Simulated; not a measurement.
Reaction: BOF (SMILES O=BF) → BOF (parent SMILES O=BF, triplet)
Each species at its own B3LYP-D3(BJ)/def2-TZVP minimum.

Total energies in hartree. Open shells are spin-unrestricted; no spin-orbit coupling. Cores are frozen in correlated methods. No relativity. The spin of BFO (parent SMILES O=BF, triplet) was assumed, and the state is the lowest solution found for it.

```csv
species,HF/cc-pVTZ,CCSD(T)/cc-pVTZ,HF/cc-pVQZ,CCSD(T)/cc-pVQZ,CCSDT(Q)/cc-pVTZ
"1: BOF (fluoro(oxo)borane, SMILES O=BF)",-199.15531,-199.74393,-199.17166,-199.80653,-199.74522
"2: BOF (parent SMILES O=BF, triplet)",-199.05192,-199.58418,-199.06788,-199.64395,-199.58574
```

Problem. Work out the adiabatic triplet-singlet gap (0 K, harmonic B3LYP-D3(BJ) zero-point energies) in kJ/mol: take Hartree-Fock from cc-pVQZ, extrapolate the CCSD(T) correlation energy as X^-3 (X = 3, 4), and add CCSDT(Q) - CCSD(T) in cc-pVTZ. The further terms named in the bracket sum to -0.00281 hartree. 1 hartree = 2625.5 kJ/mol.

Solution. 
Species 1: correlation (64·(-0.63487) - 27·(-0.58862))/37 = -0.66862; step -0.00129; E1 = -199.17166 + (-0.66862) + (-0.00129) = -199.84157
Species 2: correlation (64·(-0.57607) - 27·(-0.53226))/37 = -0.60804; step -0.00156; E2 = -199.06788 + (-0.60804) + (-0.00156) = -199.67748
-1·E1 +1·E2 -0.00281 = 0.16128 hartree = 423.4 kJ/mol.
